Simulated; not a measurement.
Ce IV, configuration [Xe] 6s1 (not the ground configuration).

Calculated with a radial shooting solver on a logarithmic mesh with Libxc functionals: Dirac Kohn-Sham, BLYP, spin-unpolarised, spherical densities, finite nucleus; Fermi nuclear charge, rms radius 4.8771 fm.

Energy parts (Ry):
total: -17727.5431
kinetic: 19019.2575
electron-nucleus: -43039.1062
Hartree: 6711.5032
exchange-correlation: -419.1976

Orbitals (lengths in bohr, moments of r in powers of bohr; r(max) is where P^2 peaks):
[
 {"orbital": "1s1/2", "occ.": "2", "eigenvalue (Ry)": "-2959.862", "<r^4>": "1.776e-06", "<1/r>": "63.34", "r(max)": "0.01574"},
 {"orbital": "2s1/2", "occ.": "2", "eigenvalue (Ry)": "-475.9261", "<r^4>": "0.0002923", "<1/r>": "14.93", "r(max)": "0.08922"},
 {"orbital": "2p1/2", "occ.": "2", "eigenvalue (Ry)": "-449.5286", "<r^4>": "0.0001839", "<1/r>": "14.92", "r(max)": "0.06797"},
 {"orbital": "2p3/2", "occ.": "4", "eigenvalue (Ry)": "-416.6963", "<r^4>": "0.0002293", "<1/r>": "13.51", "r(max)": "0.07323"},
 {"orbital": "3s1/2", "occ.": "2", "eigenvalue (Ry)": "-104.5913", "<r^4>": "0.01192", "<1/r>": "5.387", "r(max)": "0.2549"},
 {"orbital": "3p1/2", "occ.": "2", "eigenvalue (Ry)": "-93.40686", "<r^4>": "0.01110", "<1/r>": "5.301", "r(max)": "0.2416"},
 {"orbital": "3p3/2", "occ.": "4", "eigenvalue (Ry)": "-86.95779", "<r^4>": "0.01311", "<1/r>": "4.950", "r(max)": "0.2530"},
 {"orbital": "3d3/2", "occ.": "4", "eigenvalue (Ry)": "-67.38229", "<r^4>": "0.01004", "<1/r>": "4.816", "r(max)": "0.2033"},
 {"orbital": "3d5/2", "occ.": "6", "eigenvalue (Ry)": "-65.99782", "<r^4>": "0.01058", "<1/r>": "4.727", "r(max)": "0.2066"},
 {"orbital": "4s1/2", "occ.": "2", "eigenvalue (Ry)": "-23.20807", "<r^4>": "0.3012", "<1/r>": "2.242", "r(max)": "0.5925"},
 {"orbital": "4p1/2", "occ.": "2", "eigenvalue (Ry)": "-19.04484", "<r^4>": "0.3516", "<1/r>": "2.140", "r(max)": "0.6015"},
 {"orbital": "4p3/2", "occ.": "4", "eigenvalue (Ry)": "-17.64280", "<r^4>": "0.4123", "<1/r>": "2.025", "r(max)": "0.6257"},
 {"orbital": "4d3/2", "occ.": "4", "eigenvalue (Ry)": "-10.79405", "<r^4>": "0.6208", "<1/r>": "1.813", "r(max)": "0.6452"},
 {"orbital": "4d5/2", "occ.": "6", "eigenvalue (Ry)": "-10.54601", "<r^4>": "0.6526", "<1/r>": "1.785", "r(max)": "0.6530"},
 {"orbital": "5s1/2", "occ.": "2", "eigenvalue (Ry)": "-5.13691", "<r^4>": "8.305", "<1/r>": "0.9122", "r(max)": "1.344"},
 {"orbital": "5p1/2", "occ.": "2", "eigenvalue (Ry)": "-3.93006", "<r^4>": "12.59", "<1/r>": "0.8210", "r(max)": "1.454"},
 {"orbital": "5p3/2", "occ.": "4", "eigenvalue (Ry)": "-3.69506", "<r^4>": "14.81", "<1/r>": "0.7820", "r(max)": "1.514"},
 {"orbital": "6s1/2", "occ.": "1", "eigenvalue (Ry)": "-1.69309", "<r^4>": "192.5", "<1/r>": "0.3967", "r(max)": "3.050"}
]

The highest occupied level is 6s1/2 at -23.036 eV. The electron density at the nucleus is 3.831e+05 e/bohr^3.

The run behind this took 0.14 s of wall time on one thread (processor not recorded).
